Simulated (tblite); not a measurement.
C6H11FO2Si.
Z-matrix (Å and degrees, GFN2-xTB geometry), rows numbered from 1:
```
C 
C   1  1.5113
O   2  1.2154  1  121.81
C   2  1.4692  1  113.68  3   179.81
C   4  1.3414  2  126.70  1  -167.01
C   5  1.5013  4  121.83  2    -2.78
C   6  1.5247  5  111.24  4   -83.02
F   7  1.3832  6  110.66  5   -66.18
Si  5  1.9059  4  121.09  2   178.94
O   9  1.6159  5  111.24  4   108.02
H   1  1.0883  2  109.94  3  -124.59
H   1  1.0869  2  110.16  3    -3.44
H   1  1.0887  2  109.30  3   116.85
H   4  1.0816  2  114.72  1     9.97
H   6  1.0921  5  110.28  4   156.10
H   6  1.0913  5  110.60  4    35.04
H   7  1.0932  6  111.25  5   175.98
H   7  1.0919  6  111.36  5    52.57
H   9  1.4664  5  106.21  4  -130.74
H   9  1.4555  5  110.52  4    -6.63
H  10  0.9566  9  122.23  5    34.50
```

Computed with GFN2-xTB (tblite): harmonic, unscaled wavenumbers at the GFN2-xTB geometry, gas phase. Errors from tens to a few hundred cm⁻¹ against measured bands are possible. Modes of hydrogen on silicon can be 10 to 20 % off. One conformer, not necessarily the lowest.

Harmonic wavenumbers (cm⁻¹): 32.2, 42.5, 72.4, 103.7, 128.3, 134.8, 154.9, 188.6, 202.8, 261.4, 331.9, 346.0, 376.9, 403.0, 511.1, 534.7, 568.9, 602.7, 611.2, 735.2, 747.5, 778.0, 828.0, 838.8, 877.4, 894.3, 927.8, 948.3, 983.8, 990.6, 1048.9, 1059.3, 1119.9, 1172.1, 1190.3, 1221.0, 1300.4, 1316.3, 1337.7, 1366.3, 1441.0, 1450.4, 1456.2, 1461.5, 1623.3, 1716.4, 2227.9, 2326.4, 2966.9, 2974.8, 2987.8, 2993.1, 3019.1, 3026.5, 3054.6, 3061.6, 3612.9.

A = 1562, B = 726.4, C = 550.0 MHz; mass 162.051 u (most abundant isotopes); point group C1, symmetry number 1.

Question: What is the zero-point energy?

Answer: ½Σν̃ = 34345 cm⁻¹ = 410.86 kJ/mol.

Question: Give the ideal-gas entropy at 298.15 K and 1 bar in the rigid-rotor, harmonic-oscillator model (classical rotation).

Answer: Translation 172.31, rotation 128.12, vibration 176.29: S = 476.7 J/(mol K).

Question: And Cp and H(298.15 K) − H(0)?

Answer: Cp = 198.06 J/(mol K), of which vibrations give 164.80 (their classical limit is 57 R = 473.9); H(298.15 K) − H(0) = 36.25 kJ/mol without the zero-point energy, 26.34 from vibrations.

Question: Which modes carry the vibrational entropy at 298.15 K?

Answer: 32.2 cm⁻¹: 23.80; 42.5 cm⁻¹: 21.50; 72.4 cm⁻¹: 17.10; 103.7 cm⁻¹: 14.16; 128.3 cm⁻¹: 12.43; 134.8 cm⁻¹: 12.03 J/(mol K); the other 51 give 75.26 together.

Question: How do the functions run with temperature in this model?

Answer: 
```
T (K)  S (J/(mol K))  Cp (J/(mol K))  H − H(0) (kJ/mol)  G − H(0) (kJ/mol)  ln q(vib)
  150          368.6           125.2              12.31             -42.97       5.07
  250          444.0           174.4              27.28             -83.71       8.84
  400          541.5           244.2              58.83            -157.78      14.13
  600          654.5           313.0             115.02            -277.68      20.73
  900          794.7           377.3             219.41            -495.83      29.71
```

q(vib) and H(0) count from the zero-point level.

Question: What must be added to the electronic energy to get the Gibbs energy at 298.15 K and 1 bar?

Answer: ZPE + [H(298.15 K) − H(0)] − T·S = 410.86 + 36.25 − 142.13 = 304.98 kJ/mol.

Question: Blend soft modes into free rotors: weight 1/[1 + (100 cm⁻¹/ν̃)⁴] for the oscillator and the rest for a rotor with moment μB/(μ + B), μ = h/(8π²ν), B = 10⁻⁴⁴ kg m². What vibrational entropy results?

Answer: 158.56 J/(mol K) in place of 176.29, which changes −T·S at 298.15 K by +5.28 kJ/mol.

Hindered rotation and anharmonicity are outside this model. Other conformers, if any are populated, would add a mixing term that is left out. The structure is chiral; the term R ln 2 for an equal mix with its mirror image is left out.

Timing: the GFN2-xTB harmonic vibrations run behind this (21 atoms in its input) needed 0.97 s of wall time on one thread of Arm Neoverse V1. The host was shared with other jobs.
